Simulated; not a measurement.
Isomers of CH7OSbSi, relaxed with PBE0-D4/def2-TZVP; electronic energies, one conformer each and not always the lowest. Functionals use def2-TZVPP; CBS adds triple-zeta CCSD(T) − MP2 to the MP2 limit of def2-TZVPP and def2-QZVPP.

Elements past krypton have def2 core potentials. Outer-core shells of Sb are correlated without core-valence functions. Spin–orbit coupling is left out.

Order them by energy at frozen-core CCSD(T)/CBS, lowest first. (Estimate.)
A. `[SiH3]C[O][SbH2]`
B. `C[SiH](O)[SbH2]`
C. `C[O][SbH][SiH3]`

B (0.0 kJ/mol), C (195.6 kJ/mol), A (246.2 kJ/mol).

How do PBE0-D4, B3LYP, PBE-D4, MP2/CBS(def2) place them (kJ/mol, against `C[SiH](O)[SbH2]`)? (Estimate.)

The calculation gave: 
| isomer | PBE0-D4 | B3LYP | PBE-D4 | MP2/CBS(def2) |
| --- | --- | --- | --- | --- |
| `C[O][SbH][SiH3]` | 195.5 | 183.5 | 183.5 | 205.2 |
| `[SiH3]C[O][SbH2]` | 249.2 | 235.0 | 236.7 | 258.5 |

B3LYP here is the variant with VWN-RPA as its local correlation; programs differ in this.

Wall-clock times of runs on species here (11 atoms): PBE-D4/def2-TZVPP single point (3 runs), 2.9 s each; CCSD(T)/def2-TZVPP single point (3 runs), 4.1 to 4.2 min each. They ran on 4 threads of Arm Neoverse V1. The hosts were shared with other jobs. The program was a development build.
